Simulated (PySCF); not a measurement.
PySCF input file for C2H5FSi2, SMILES C#C[Si@@H](F)[SiH3], PBE0/def2-TZVP. Geometry optimised at B3LYP-D3(BJ)/def2-SVP. The structure was generated by enumeration; whether it is a known compound was not checked.

```python
import numpy as np
from pyscf import gto, scf, dft, lo
from pyscf.data import radii
from pyscf.prop.polarizability import rks as pol

mol = gto.M(
    atom='''
    C     2.05898252    1.92920825    0.26606188
    C     1.33892014    1.01389580   -0.09003678
    Si    0.18045984   -0.31547684   -0.58090317
    F     0.80940519   -1.75555458   -0.13313304
    Si   -1.86152517   -0.00465926    0.53245370
    H     2.70083421    2.73414264    0.57638956
    H     0.05111387   -0.32628671   -2.06222824
    H    -2.82392623   -1.08730754    0.17496905
    H    -1.63207353   -0.01018619    2.00562064
    H    -2.43309634    1.31290988    0.12558848
    ''',
    basis='def2-TZVP',
    charge=0,
    spin=0,
    max_memory=1600,
    verbose=4,
)
mf = dft.RKS(mol, xc='pbe0').density_fit(auxbasis='def2-universal-jkfit')
mf.grids.level = 3
mf.conv_tol = 1e-10
mf.max_cycle = 100
mf.kernel()
mf.analyze()

# [left out here: the lines that compute and print the populations, bond orders and multipoles]
```

Output:

```
[...]
MO #121 energy= 1.90529602707787   occ= 0
MO #122 energy= 1.93114403503082   occ= 0
MO #123 energy= 1.96403480697106   occ= 0
MO #124 energy= 1.98177622066641   occ= 0
MO #125 energy= 2.00070577673242   occ= 0
MO #126 energy= 2.01308767733182   occ= 0
MO #127 energy= 2.03869110417897   occ= 0
MO #128 energy= 2.1387951364697    occ= 0
MO #129 energy= 2.1492173067649    occ= 0
MO #130 energy= 2.22934388870527   occ= 0
MO #131 energy= 2.26885517493119   occ= 0
MO #132 energy= 2.29125622807279   occ= 0
MO #133 energy= 2.31900070228802   occ= 0
MO #134 energy= 2.33010945791228   occ= 0
MO #135 energy= 2.35217869924568   occ= 0
MO #136 energy= 2.38262907838242   occ= 0
MO #137 energy= 2.43463594939745   occ= 0
MO #138 energy= 2.47756648282907   occ= 0
MO #139 energy= 2.50466371554565   occ= 0
MO #140 energy= 2.52984640803699   occ= 0
MO #141 energy= 2.54584601000944   occ= 0
MO #142 energy= 2.57430195824023   occ= 0
MO #143 energy= 2.60637715919642   occ= 0
MO #144 energy= 2.61745441916137   occ= 0
MO #145 energy= 2.6439057136029    occ= 0
MO #146 energy= 2.73554020830128   occ= 0
MO #147 energy= 2.76449750997209   occ= 0
MO #148 energy= 2.84468434032133   occ= 0
MO #149 energy= 2.86654153876908   occ= 0
MO #150 energy= 2.88008806570209   occ= 0
MO #151 energy= 2.88786438331552   occ= 0
MO #152 energy= 2.89914419635201   occ= 0
MO #153 energy= 2.93135153337123   occ= 0
MO #154 energy= 2.94062425493341   occ= 0
MO #155 energy= 2.99843145634145   occ= 0
MO #156 energy= 3.00052749782545   occ= 0
MO #157 energy= 3.11902685500913   occ= 0
MO #158 energy= 3.1331050785602    occ= 0
MO #159 energy= 3.16888860528585   occ= 0
MO #160 energy= 3.18991414172336   occ= 0
MO #161 energy= 3.35120092724647   occ= 0
MO #162 energy= 3.38241513159242   occ= 0
MO #163 energy= 3.40774331401372   occ= 0
MO #164 energy= 3.6264271212947    occ= 0
MO #165 energy= 3.64425344685666   occ= 0
MO #166 energy= 3.68626270736277   occ= 0
MO #167 energy= 3.74190046498452   occ= 0
MO #168 energy= 3.77019983529368   occ= 0
MO #169 energy= 4.06217607417662   occ= 0
MO #170 energy= 4.1814739355539    occ= 0
MO #171 energy= 4.63548439934469   occ= 0
MO #172 energy= 4.64385438060098   occ= 0
MO #173 energy= 4.75934255914228   occ= 0
MO #174 energy= 5.25104262252735   occ= 0
MO #175 energy= 6.1987721978367    occ= 0
MO #176 energy= 6.21610966654675   occ= 0
MO #177 energy= 6.22807510533623   occ= 0
MO #178 energy= 6.28827771946922   occ= 0
MO #179 energy= 6.38433986980594   occ= 0
MO #180 energy= 6.61743789802991   occ= 0
MO #181 energy= 6.89229100103143   occ= 0
MO #182 energy= 6.89286809714532   occ= 0
MO #183 energy= 6.90606859161577   occ= 0
MO #184 energy= 6.91508364315642   occ= 0
MO #185 energy= 6.94645367615957   occ= 0
MO #186 energy= 6.97308560265934   occ= 0
MO #187 energy= 7.23766412453544   occ= 0
MO #188 energy= 8.35014264120578   occ= 0
MO #189 energy= 8.37022090348515   occ= 0
MO #190 energy= 8.58970374545373   occ= 0
MO #191 energy= 8.60833868743729   occ= 0
MO #192 energy= 8.77067790093363   occ= 0
MO #193 energy= 10.6088747443765   occ= 0
MO #194 energy= 11.5098924750286   occ= 0
MO #195 energy= 22.1943221660636   occ= 0
MO #196 energy= 22.8363318265924   occ= 0
MO #197 energy= 57.0337830434759   occ= 0
 ** Mulliken pop on meta-lowdin orthogonal AOs  **
 ** Mulliken pop  **
pop of  0 C 1s            1.99991
pop of  0 C 2s            1.02358
pop of  0 C 3s            0.00623
pop of  0 C 4s            0.00046
pop of  0 C 5s            0.00013
pop of  0 C 2px           1.02863
pop of  0 C 2py           1.06470
pop of  0 C 2pz           0.99162
pop of  0 C 3px           0.00247
pop of  0 C 3py           0.00333
pop of  0 C 3pz           0.00095
pop of  0 C 4px           0.00091
pop of  0 C 4py           0.00101
pop of  0 C 4pz           0.00052
pop of  0 C 3dxy          0.00212
pop of  0 C 3dyz          0.00064
pop of  0 C 3dz^2         0.00056
pop of  0 C 3dxz          0.00044
pop of  0 C 3dx2-y2       0.00042
pop of  0 C 4dxy          0.00012
pop of  0 C 4dyz          0.00014
pop of  0 C 4dz^2         0.00008
pop of  0 C 4dxz          0.00008
pop of  0 C 4dx2-y2       0.00022
pop of  0 C 4f-3          0.00044
pop of  0 C 4f-2          0.00090
pop of  0 C 4f-1          0.00030
pop of  0 C 4f+0          0.00049
pop of  0 C 4f+1          0.00020
pop of  0 C 4f+2          0.00009
pop of  0 C 4f+3          0.00132
pop of  1 C 1s            1.99991
pop of  1 C 2s            1.08191
pop of  1 C 3s            0.00547
pop of  1 C 4s            0.00137
pop of  1 C 5s            0.00024
pop of  1 C 2px           1.06877
pop of  1 C 2py           1.11485
pop of  1 C 2pz           1.01341
pop of  1 C 3px           0.00255
pop of  1 C 3py           0.00278
pop of  1 C 3pz           0.00199
pop of  1 C 4px           0.00119
pop of  1 C 4py           0.00178
pop of  1 C 4pz           0.00069
pop of  1 C 3dxy          0.00302
pop of  1 C 3dyz          0.00076
pop of  1 C 3dz^2         0.00093
pop of  1 C 3dxz          0.00053
pop of  1 C 3dx2-y2       0.00048
pop of  1 C 4dxy          0.00026
pop of  1 C 4dyz          0.00040
pop of  1 C 4dz^2         0.00020
pop of  1 C 4dxz          0.00030
pop of  1 C 4dx2-y2       0.00065
pop of  1 C 4f-3          0.00074
pop of  1 C 4f-2          0.00090
pop of  1 C 4f-1          0.00038
pop of  1 C 4f+0          0.00048
pop of  1 C 4f+1          0.00028
pop of  1 C 4f+2          0.00014
pop of  1 C 4f+3          0.00125
pop of  2 Si 1s           1.99999
pop of  2 Si 2s           1.99972
pop of  2 Si 3s           1.00141
pop of  2 Si 4s           0.00532
pop of  2 Si 5s           0.00034
pop of  2 Si 2px          1.99990
pop of  2 Si 2py          1.99988
pop of  2 Si 2pz          1.99990
pop of  2 Si 3px          0.75243
pop of  2 Si 3py          0.45446
pop of  2 Si 3pz          0.82464
pop of  2 Si 4px          0.01063
pop of  2 Si 4py          0.01070
pop of  2 Si 4pz          0.01145
pop of  2 Si 5px          0.00086
pop of  2 Si 5py          0.00223
pop of  2 Si 5pz          0.00039
pop of  2 Si 6px          0.00005
pop of  2 Si 6py          0.00013
pop of  2 Si 6pz          0.00004
pop of  2 Si 3dxy         0.00873
pop of  2 Si 3dyz         0.00990
pop of  2 Si 3dz^2        0.01004
pop of  2 Si 3dxz         0.00846
pop of  2 Si 3dx2-y2      0.01224
pop of  2 Si 4dxy         0.00327
pop of  2 Si 4dyz         0.00126
pop of  2 Si 4dz^2        0.00363
pop of  2 Si 4dxz         0.00084
pop of  2 Si 4dx2-y2      0.00260
pop of  2 Si 4f-3         0.00073
pop of  2 Si 4f-2         0.00020
pop of  2 Si 4f-1         0.00047
pop of  2 Si 4f+0         0.00119
pop of  2 Si 4f+1         0.00027
pop of  2 Si 4f+2         0.00022
pop of  2 Si 4f+3         0.00117
pop of  3 F 1s            1.99997
pop of  3 F 2s            1.84984
pop of  3 F 3s            0.00155
pop of  3 F 4s            0.00047
pop of  3 F 5s            0.00004
pop of  3 F 2px           1.90771
pop of  3 F 2py           1.80508
pop of  3 F 2pz           1.92240
pop of  3 F 3px           0.00258
pop of  3 F 3py           0.00079
pop of  3 F 3pz           0.00302
pop of  3 F 4px           0.00042
pop of  3 F 4py           0.00106
pop of  3 F 4pz           0.00037
pop of  3 F 3dxy          0.00234
pop of  3 F 3dyz          0.00186
pop of  3 F 3dz^2         0.00102
pop of  3 F 3dxz          0.00049
pop of  3 F 3dx2-y2       0.00224
pop of  3 F 4dxy          0.00041
pop of  3 F 4dyz          0.00032
pop of  3 F 4dz^2         0.00017
pop of  3 F 4dxz          0.00009
pop of  3 F 4dx2-y2       0.00038
pop of  3 F 4f-3          0.00005
pop of  3 F 4f-2          0.00004
pop of  3 F 4f-1          0.00004
pop of  3 F 4f+0          0.00003
pop of  3 F 4f+1          0.00001
pop of  3 F 4f+2          0.00003
pop of  3 F 4f+3          0.00008
pop of  4 Si 1s           1.99999
pop of  4 Si 2s           1.99972
pop of  4 Si 3s           1.12595
pop of  4 Si 4s           0.00293
pop of  4 Si 5s           0.00019
pop of  4 Si 2px          1.99988
pop of  4 Si 2py          1.99988
pop of  4 Si 2pz          1.99988
pop of  4 Si 3px          0.88668
pop of  4 Si 3py          0.85896
pop of  4 Si 3pz          0.87557
pop of  4 Si 4px          0.00866
pop of  4 Si 4py          0.00899
pop of  4 Si 4pz          0.00867
pop of  4 Si 5px          0.00021
pop of  4 Si 5py          0.00024
pop of  4 Si 5pz          0.00025
pop of  4 Si 6px          0.00001
pop of  4 Si 6py          0.00003
pop of  4 Si 6pz          0.00002
pop of  4 Si 3dxy         0.00531
pop of  4 Si 3dyz         0.00354
pop of  4 Si 3dz^2        0.00648
pop of  4 Si 3dxz         0.00700
pop of  4 Si 3dx2-y2      0.00657
pop of  4 Si 4dxy         0.00217
pop of  4 Si 4dyz         0.00025
pop of  4 Si 4dz^2        0.00245
pop of  4 Si 4dxz         0.00051
pop of  4 Si 4dx2-y2      0.00062
pop of  4 Si 4f-3         0.00039
pop of  4 Si 4f-2         0.00012
pop of  4 Si 4f-1         0.00005
pop of  4 Si 4f+0         0.00118
pop of  4 Si 4f+1         0.00036
pop of  4 Si 4f+2         0.00018
pop of  4 Si 4f+3         0.00102
pop of  5 H 1s            0.80430
pop of  5 H 2s            0.00777
pop of  5 H 3s            0.00396
pop of  5 H 2px           0.00051
pop of  5 H 2py           0.00073
pop of  5 H 2pz           0.00022
pop of  6 H 1s            1.08376
pop of  6 H 2s            0.00435
pop of  6 H 3s            0.00093
pop of  6 H 2px           0.00010
pop of  6 H 2py           0.00022
pop of  6 H 2pz           0.00427
pop of  7 H 1s            1.05675
pop of  7 H 2s            0.00347
pop of  7 H 3s            0.00048
pop of  7 H 2px           0.00149
pop of  7 H 2py           0.00183
pop of  7 H 2pz           0.00020
pop of  8 H 1s            1.05217
pop of  8 H 2s            0.00367
pop of  8 H 3s            0.00042
pop of  8 H 2px           0.00009
pop of  8 H 2py           0.00002
pop of  8 H 2pz           0.00338
pop of  9 H 1s            1.05636
pop of  9 H 2s            0.00337
pop of  9 H 3s            0.00053
pop of  9 H 2px           0.00055
pop of  9 H 2py           0.00274
pop of  9 H 2pz           0.00025
 [note: PySCF takes these on meta-Lowdin orbitals]
 ** Mulliken atomic charges  **
charge of    0C =     -0.13301
charge of    1C =     -0.30861
charge of    2Si =      0.86031
charge of    3F =     -0.50490
charge of    4Si =      0.18510
charge of    5H =      0.18250
charge of    6H =     -0.09363
charge of    7H =     -0.06421
charge of    8H =     -0.05974
charge of    9H =     -0.06380
Dipole moment(X, Y, Z, Debye): -0.33049,  1.74510, -0.02052
Mulliken charges [-0.167  -0.179   0.5242 -0.323  -0.0136  0.1892 -0.027  -0.0031  0.0027
 -0.0032] spin [0. 0. 0. 0. 0. 0. 0. 0. 0. 0.]
lowdin charges [-0.0713 -0.2101  0.113  -0.0163  0.1436  0.1324 -0.0196 -0.0259 -0.0227
 -0.0232] spin [0. 0. 0. 0. 0. 0. 0. 0. 0. 0.]
meta_lowdin charges [-0.133  -0.3086  0.8603 -0.5049  0.1851  0.1825 -0.0936 -0.0642 -0.0597
 -0.0638] spin [0. 0. 0. 0. 0. 0. 0. 0. 0. 0.]
IAO charges [-0.165  -0.3584  0.985  -0.5394  0.27    0.2118 -0.1275 -0.0936 -0.0887
 -0.0942] spin [0. 0. 0. 0. 0. 0. 0. 0. 0. 0.]
bond order C1-C2: Mayer 2.684, Wiberg (Lowdin) 2.988
bond order C1-Si3: Mayer 0.125, Wiberg (Lowdin) 0.322
bond order C2-Si3: Mayer 1.013, Wiberg (Lowdin) 1.174
bond order Si3-F4: Mayer 1.088, Wiberg (Lowdin) 1.664
bond order C2-Si5: Mayer 0.024, Wiberg (Lowdin) 0.103
bond order Si3-Si5: Mayer 0.939, Wiberg (Lowdin) 1.086
bond order C1-H6: Mayer 0.971, Wiberg (Lowdin) 0.917
bond order C2-H6: Mayer -0.003, Wiberg (Lowdin) 0.120
bond order Si3-H7: Mayer 0.914, Wiberg (Lowdin) 0.897
bond order Si5-H8: Mayer 0.945, Wiberg (Lowdin) 0.959
bond order Si5-H9: Mayer 0.944, Wiberg (Lowdin) 0.959
bond order Si5-H10: Mayer 0.940, Wiberg (Lowdin) 0.957
dipole / D [-0.3305  1.7451 -0.0205] traceless quadrupole (Buckingham) / D A [[ 1.697   8.1478  2.0107]
 [ 8.1478 -0.2614  2.3775]
 [ 2.0107  2.3775 -1.4356]]
ESP charges [-0.3332 -0.1255  0.5008 -0.2542 -0.0164  0.3086 -0.0693 -0.0039  0.0074
 -0.0143]
Isotropic polarizability 75.4528748732
Polarizability anisotropy 19.4418024563
```

Self-consistency was reached.

Cost: very roughly 70 core-seconds.
